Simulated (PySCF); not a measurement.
# Spinor energies of Cm⁷⁵⁺ (curium, charge +75)

Start: [Ar] 3d3; 3d3/2 filled at m_j = -1/2, +1/2, +3/2. Calculated with PySCF 2.14 in an even-tempered Gaussian basis (15 s from 29 bohr⁻², ratio 2.8; 13 p from 38 bohr⁻², ratio 2.8; 8 d from 38 bohr⁻², ratio 2.8; 3 f from 120 bohr⁻², ratio 3): generalised Hartree-Fock with the X2C-1e Hamiltonian and a Gaussian nucleus; one run each with spin-orbit coupling (SO) switched off, then screened by Boettger's factors.

```csv
spinor shell,electrons,"ε, spin-free (eV)","ε, screened SO (eV)",weight of nominal j (screened SO),"rms radius, screened SO (bohr)"
1s1/2,2,-135346.3,-135233.3,1.000,0.0143
2s1/2,2,-30802.9,-30761.6,1.000,0.0576
2p1/2,2,-26383.0,-29953.6,1.000,0.0480
2p3/2,4,-26383.0,-25137.3,1.000,0.0578
3s1/2,2,-11828.8,-11815.6,1.000,0.143
3p1/2,2,-10555.7,-11500.8,1.000,0.134
3d3/2,3,-9698.9,-9832.4,1.000,0.129
```

Where does 3p3/2 lie, and what is the 3p spin-orbit splitting (screened SO)?

At -10213.8 eV, 1287.1 eV above 3p1/2.

```tsv
quantity	spin-free	screened SO
E (hartree)	-24604.82196	-24730.03980
M_J	3/2	3/2
⟨J²⟩	6.750	3.752
⟨L²⟩	12.000	7.537
⟨S²⟩	3.750	2.172
```

Each row is a mean over spinors that exchange with the open shell spreads, by up to 36.634 eV (3p1/2).

Breit and QED terms are absent; they matter most for the inner s and p1/2 levels.

Densities and radii are taken from the X2C orbitals without a picture-change correction, which distorts them close to the nucleus.

Without spin-orbit coupling the j labels of p, d and f shells carry no meaning; the spin-free column gives the mean over the occupied spinors of each nl shell, and its ⟨J²⟩ belongs to a mixture of degenerate components.

Run times: of two timed runs behind this, the shorter took 6.1 s of wall time and the longer 16 s, on one thread of Intel Xeon Platinum 8375C. The hosts were shared with other jobs, which can slow a run. Work shared with other runs, such as the integrals, isn't counted.
